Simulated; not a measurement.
Values are calculated unless marked as measured or tabulated.
Effect of the nuclear size on neutral darmstadtium, [Rn] 5f14 6d9 7s1. Code: a radial shooting solver on a logarithmic mesh with Libxc functionals. Model: Dirac Kohn-Sham, relativistic LDA (MacDonald-Vosko exchange, VWN5 correlation), spin-unpolarised, spherical densities, finite nucleus; open shells fill j = l - 1/2 first; Fermi nuclear charge, rms radius 6.05 fm. The rms radius is varied about that value; shifts are against it.

| rms radius (fm) | total energy shift (eV) | density at nucleus (e/bohr^3) | 1s1/2 shift (meV) | 2s1/2 shift (meV) | 6s1/2 shift (meV) | 6p1/2 shift (meV) | 7s1/2 shift (meV) | 6d5/2 shift (meV) | 7p1/2 (empty) shift (meV) |
|---|---|---|---|---|---|---|---|---|---|
| 5.1565 | -600 | 3.284e+07 | -214000 | -44500 | -215 | -27.7 | -22.0 | 4.10 | -0.620 |
| 5.7072 | -232 | 3.003e+07 | -83100 | -17200 | -83.2 | -10.8 | -8.50 | 1.59 | -0.242 |
| 6.0522 | 0 | 2.852e+07 | 0.000 | 0.000 | 0.000 | 0.000 | 0.000 | 0.000 | 0.000 |
| 6.4819 | 292 | 2.684e+07 | 104000 | 21600 | 104 | 13.6 | 10.6 | -2.00 | 0.306 |
| 7.4018 | 924 | 2.386e+07 | 331000 | 68400 | 330 | 43.1 | 33.6 | -6.33 | 0.977 |

Slopes of the eigenvalues against <r^2> in GHz/fm^2, as finite differences over the two radii next to the reference (eigenvalue slopes, not the field-shift constants of lines): 1s1/2 4800000, 2s1/2 995000, 6s1/2 4800, 6p1/2 623, 7s1/2 490, 6d5/2 -91.9, 7p1/2 (empty) 14.0.

Timing: 5 timed runs behind this needed 0.26 s of wall time each, on one thread (processor not recorded).
